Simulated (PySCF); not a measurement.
The aim was a calculation of hydrogen chloride (HCl), singlet, geometry from GFN2-xTB with CASSCF(4,5)/6-31G in PySCF.

The PySCF input:
```python
from pyscf import gto, scf, mcscf
import numpy

mol = gto.M(
    atom='''
Cl   -0.000000   -0.000000   -0.070946
H     0.000000    0.000000    1.206076
''',
    basis='6-31g',
    charge=0,
    spin=0,
    verbose=4,
)

mf = scf.RHF(mol)
mf.kernel()
mc = mcscf.CASSCF(mf, 5, 4)
mc.fix_spin_(ss=0.0)
mc.max_cycle_macro = 1
mc.kernel()
occ = numpy.linalg.eigvalsh(mc.fcisolver.make_rdm1(mc.ci, mc.ncas, mc.nelecas))[::-1]
ss = mc.fcisolver.spin_square(mc.ci, mc.ncas, mc.nelecas)[0]
print('natural occupations', occ.round(4), ' <S^2>', round(ss, 4))
```

What the program printed (banner, timings and long lists left out):

```
CAS (2e+2e, 5o), ncore = 7, nvir = 3
max_cycle_macro = 1
max_cycle_micro = 4
conv_tol = 1e-07
conv_tol_grad = None
orbital rotation max_stepsize = 0.02
orbital rotation threshold for CI restart = 0.01
augmented hessian ah_max_cycle = 30
augmented hessian ah_conv_tol = 1e-12
augmented hessian ah_linear dependence = 1e-14
augmented hessian ah_level shift = 1e-08
augmented hessian ah_start_tol = 2.5
augmented hessian ah_start_cycle = 3
augmented hessian ah_grad_trust_region = 3
kf_trust_region = 3
kf_interval = 4
ci_response_space = 4
ci_grad_trust_region = 3
with_dep4 0
natorb = False
canonicalization = True
sorting_mo_energy = False
ao2mo_level = 2
internal_rotation = False
******** <class 'pyscf.fci.addons.SpinPenaltyFCISolver'> ********
max. cycles = 50
conv_tol = 1e-08
davidson only = True
linear dependence = 1e-12
level shift = 0.001
max iter space = 12
nroots = 1
pspace_size = 400
spin = None
CASCI E = -460.038391320023  S^2 = 0.0000000
Set conv_tol_grad to 0.000316228
macro iter   1 ( 21 JK    4 micro), CASSCF E = -460.038639196171  dE = -2.47876149e-04  S^2 = 0.0000000
               |grad[o]|=0.00168  |grad[c]|=0.00104  |ddm|=0.000589  |maxRot[o]|=0.297
1-step CASSCF not converged,   1 macro ( 21 JK   4 micro) steps
CASSCF canonicalization
Density matrix diagonal elements [1.99872068e+00 1.99872068e+00 1.21148941e-03 1.22858689e-03
 1.18558788e-04]
CASSCF energy = -460.038639196171
CASCI E = -460.038639196171  E(CI) = -4.78453940475731  S^2 = 0.0000000
natural occupations [1.9987e+00 1.9987e+00 1.4000e-03 1.1000e-03 1.0000e-04]  <S^2> 0.0
```

**Question.** Diagnose this run.

**Answer.** max_cycle_macro is too small. The run doesn't converge: `1-step CASSCF not converged,   1 macro ( 21 JK   4 micro) steps`. Mend: leave the default.
```diff
 mc.fix_spin_(ss=0.0)
-mc.max_cycle_macro = 1
 mc.kernel()
```
The mended run converges to -460.038642 Eh. This is a stationary point reached from the default active orbitals (the two Cl π lone pairs and the three lowest virtuals). The H–Cl σ bonding orbital stays outside the active space, so it need not be the lowest CASSCF(4,5) solution.
